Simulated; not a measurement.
**Molecular dynamics of BH6NO2**

Input file:

```yaml
crystal:
  periodic: [false, false, false]
  atoms:
    - { symbol: B, position_ang: [0.35, 0.032642, -0.127215] }
    - { symbol: H, position_ang: [0.394097, 0.902344, 1.123227] }
    - { symbol: O, position_ang: [0.436367, 0.911467, -1.219871] }
    - { symbol: O, position_ang: [1.294598, -0.9874, -0.026543] }
    - { symbol: H, position_ang: [-0.528238, 0.351142, 1.13014] }
    - { symbol: "N", position_ang: [-1.078688, -0.50996, 0.313492] }
    - { symbol: H, position_ang: [-0.058152, 1.737254, -1.094108] }
    - { symbol: H, position_ang: [2.148587, -0.669281, -0.368118] }
    - { symbol: H, position_ang: [-1.873549, -0.259674, -0.285023] }
    - { symbol: H, position_ang: [-1.084922, -1.508434, 0.554023] }
basis:
  gaussian: { orbitals: def2-SVP }
hamiltonian:
  xc: pbe
md:
  timestep: 0.5
  n_steps: 200
  ensemble: nve
  temperature: 300.0
  initial_velocities: maxwell_boltzmann
  seed: 10334
```

Launched with:

```bash
$ dft run input.yaml --threads 2 --pin off --max-ram 3072MiB --backend cpu --events-out ev --progress --plain --runs-dir out
```

It starts at the highest image of a converged band. Of that band: The profile has 2 maxima (images 2, 4) with wells between them (image 3): this band takes more than one step, which may be the mechanism or a detour left from its start path. A vibrational analysis at the climbing image gives one clearly imaginary mode, 1334i cm⁻¹: a first-order saddle point.

Output, in part (one step line in 7, the closing report, with atoms numbered from 0):

```
md step     0: t =     0.00 fs  T =   300.0 K  F+E_penalty+E_count = -6347.33420629 eV  E_kin = 0.310224 eV  conserved = -6347.02398229 eV  (27 SCF iters)
md step     7: t =     3.50 fs  T =   215.4 K  F+E_penalty+E_count = -6347.24527271 eV  E_kin = 0.222738 eV  conserved = -6347.02253452 eV  (30 SCF iters)
md step    14: t =     7.00 fs  T =   182.8 K  F+E_penalty+E_count = -6347.20955262 eV  E_kin = 0.189024 eV  conserved = -6347.02052890 eV  (31 SCF iters)
md step    21: t =    10.50 fs  T =   505.2 K  F+E_penalty+E_count = -6347.54462672 eV  E_kin = 0.522411 eV  conserved = -6347.02221591 eV  (30 SCF iters)
md step    28: t =    14.00 fs  T =   990.1 K  F+E_penalty+E_count = -6348.04803890 eV  E_kin = 1.023863 eV  conserved = -6347.02417615 eV  (28 SCF iters)
md step    35: t =    17.50 fs  T =  1116.9 K  F+E_penalty+E_count = -6348.17818356 eV  E_kin = 1.154987 eV  conserved = -6347.02319623 eV  (30 SCF iters)
md step    42: t =    21.00 fs  T =  1067.9 K  F+E_penalty+E_count = -6348.12669174 eV  E_kin = 1.104279 eV  conserved = -6347.02241296 eV  (29 SCF iters)
md step    49: t =    24.50 fs  T =   984.0 K  F+E_penalty+E_count = -6348.03970300 eV  E_kin = 1.017558 eV  conserved = -6347.02214470 eV  (30 SCF iters)
md step    56: t =    28.00 fs  T =   892.4 K  F+E_penalty+E_count = -6347.94497897 eV  E_kin = 0.922816 eV  conserved = -6347.02216327 eV  (29 SCF iters)
md step    63: t =    31.50 fs  T =   986.2 K  F+E_penalty+E_count = -6348.04266305 eV  E_kin = 1.019812 eV  conserved = -6347.02285079 eV  (28 SCF iters)
md step    70: t =    35.00 fs  T =  1036.9 K  F+E_penalty+E_count = -6348.09572464 eV  E_kin = 1.072282 eV  conserved = -6347.02344266 eV  (28 SCF iters)
md step    77: t =    38.50 fs  T =   878.5 K  F+E_penalty+E_count = -6347.93044940 eV  E_kin = 0.908432 eV  conserved = -6347.02201768 eV  (27 SCF iters)
md step    84: t =    42.00 fs  T =   731.0 K  F+E_penalty+E_count = -6347.77745168 eV  E_kin = 0.755887 eV  conserved = -6347.02156425 eV  (27 SCF iters)
md step    91: t =    45.50 fs  T =   733.6 K  F+E_penalty+E_count = -6347.78151480 eV  E_kin = 0.758588 eV  conserved = -6347.02292725 eV  (28 SCF iters)
md step    98: t =    49.00 fs  T =   861.4 K  F+E_penalty+E_count = -6347.91389973 eV  E_kin = 0.890750 eV  conserved = -6347.02315009 eV  (28 SCF iters)
md step   105: t =    52.50 fs  T =   865.6 K  F+E_penalty+E_count = -6347.91703731 eV  E_kin = 0.895107 eV  conserved = -6347.02192991 eV  (28 SCF iters)
md step   112: t =    56.00 fs  T =   783.8 K  F+E_penalty+E_count = -6347.83240139 eV  E_kin = 0.810545 eV  conserved = -6347.02185653 eV  (28 SCF iters)
md step   119: t =    59.50 fs  T =   852.7 K  F+E_penalty+E_count = -6347.90501617 eV  E_kin = 0.881771 eV  conserved = -6347.02324533 eV  (29 SCF iters)
md step   126: t =    63.00 fs  T =   878.8 K  F+E_penalty+E_count = -6347.93147598 eV  E_kin = 0.908780 eV  conserved = -6347.02269562 eV  (28 SCF iters)
md step   133: t =    66.50 fs  T =   910.1 K  F+E_penalty+E_count = -6347.96290650 eV  E_kin = 0.941084 eV  conserved = -6347.02182220 eV  (27 SCF iters)
md step   140: t =    70.00 fs  T =  1014.9 K  F+E_penalty+E_count = -6348.07239869 eV  E_kin = 1.049524 eV  conserved = -6347.02287500 eV  (29 SCF iters)
md step   147: t =    73.50 fs  T =  1058.3 K  F+E_penalty+E_count = -6348.11782790 eV  E_kin = 1.094401 eV  conserved = -6347.02342675 eV  (29 SCF iters)
md step   154: t =    77.00 fs  T =   982.9 K  F+E_penalty+E_count = -6348.03842093 eV  E_kin = 1.016415 eV  conserved = -6347.02200553 eV  (29 SCF iters)
md step   161: t =    80.50 fs  T =   945.5 K  F+E_penalty+E_count = -6348.00049699 eV  E_kin = 0.977695 eV  conserved = -6347.02280214 eV  (30 SCF iters)
md step   168: t =    84.00 fs  T =   857.4 K  F+E_penalty+E_count = -6347.90953800 eV  E_kin = 0.886617 eV  conserved = -6347.02292074 eV  (30 SCF iters)
md step   175: t =    87.50 fs  T =   921.2 K  F+E_penalty+E_count = -6347.97433000 eV  E_kin = 0.952564 eV  conserved = -6347.02176647 eV  (27 SCF iters)
md step   182: t =    91.00 fs  T =  1075.0 K  F+E_penalty+E_count = -6348.13368223 eV  E_kin = 1.111627 eV  conserved = -6347.02205496 eV  (28 SCF iters)
md step   189: t =    94.50 fs  T =  1168.1 K  F+E_penalty+E_count = -6348.23116543 eV  E_kin = 1.207945 eV  conserved = -6347.02322019 eV  (29 SCF iters)
md step   196: t =    98.00 fs  T =  1127.4 K  F+E_penalty+E_count = -6348.18876824 eV  E_kin = 1.165852 eV  conserved = -6347.02291624 eV  (28 SCF iters)
md step   200: t =   100.00 fs  T =  1066.8 K  F+E_penalty+E_count = -6348.12572666 eV  E_kin = 1.103181 eV  conserved = -6347.02254589 eV  (26 SCF iters)
Total energy: -6348.12576220 eV, -233.2893188465 hartree
Atom 0 at     1.539283     0.409181    -0.548199 Å, force     2.179825     0.492944     0.555578 eV/Å
Atom 1 at     2.601455     1.015907    -0.543237 Å, force     0.231369    -0.335263    -0.106353 eV/Å
Atom 2 at     0.470143     1.020397    -1.048438 Å, force    -1.611122     1.687467    -1.980232 eV/Å
Atom 3 at     1.443217    -0.788660     0.048289 Å, force    -1.098572    -0.665518     0.324173 eV/Å
Atom 4 at    -2.484409    -1.736979    -0.057704 Å, force    -0.505767    -1.551114    -1.033509 eV/Å
Atom 5 at    -2.116643    -1.010020     0.479657 Å, force     0.411118     1.515614     2.031154 eV/Å
Atom 6 at     0.716474     1.771290    -1.670532 Å, force    -0.428845    -0.979096     1.130478 eV/Å
Atom 7 at     0.468874    -1.009671     0.032349 Å, force     0.574286    -0.341422     0.190049 eV/Å
Atom 8 at    -1.448629    -0.370604     0.094080 Å, force     0.286720     0.431457    -0.554800 eV/Å
Atom 9 at    -2.081798    -1.089277     1.502177 Å, force    -0.039012    -0.255070    -0.556538 eV/Å
Dipole moment:    -0.227421     0.122364    -0.198090 e Å
```

All steps were run. The conserved energy stayed within 0.35 meV per atom of its start (net change 0.14 meV per atom), so the integration is sound. The system heated up, since it started high on the potential surface and ran downhill. A run of 0.1 ps of so small a system gives no equilibrium averages. The orbitals stay closed-shell, which can raise the energy where a bond breaks towards radicals; this wasn't checked here.

The step under study would form B1–N6, H2–H5 and break B1–H2, H5–N6. These pairs go: B1–N6 1.59 → 4.05 Å, H2–H5 1.07 → 5.80 Å, B1–H2 1.52 → 1.22 Å, H5–N6 1.31 → 0.98 Å. In the last frame they stand as before the step (other bonds may differ from the relaxed reactants and products). It ends as BH3O2 + H3N. Pairs count as bonded within 1.25 times the sum of covalent radii (0.12 Å more for H–H).

Last frame:

```xyz
10
Properties=species:S:1:pos:R:3
B 1.539 0.409 -0.548
H 2.602 1.016 -0.543
O 0.470 1.020 -1.048
O 1.443 -0.789 0.048
H -2.484 -1.737 -0.058
N -2.117 -1.010 0.480
H 0.717 1.771 -1.671
H 0.469 -1.010 0.032
H -1.449 -0.371 0.094
H -2.082 -1.089 1.502
```

Time of the run: 2.9 min on 2 threads of Intel(R) Xeon(R) Platinum 8375C CPU @ 2.90GHz (Ice Lake) (shared host), peak memory 0.13 GiB.
